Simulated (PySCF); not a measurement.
**Excitation energy of Ra by level of theory**

Ra [Rn] 7s2 (1S) → Ra [Rn] 6d2 (3F), as a difference of total energies. Computed with PySCF 2.14 in aug-cc-pwCVTZ-X2C, with scalar relativity by spin-free X2C-1e. Correlated levels: valence: [Rn] frozen. The calculations carry no spin-orbit coupling.

```
           method  excitation energy (eV)
              UHF                   3.337
    MP2 (valence)                   3.670
SCS-MP2 (valence)                   3.826
   CCSD (valence)                   3.721
```

**Question.** How much does correlation contribute at MP2 (valence)?

**Answer.** 3.670 − (3.337) = 0.333 eV, measured against UHF.

A first-order spin-orbit estimate (lowest level to lowest level, LS coupling) adds -0.131 eV.

With two correlated electrons CCSD is exact in that space.
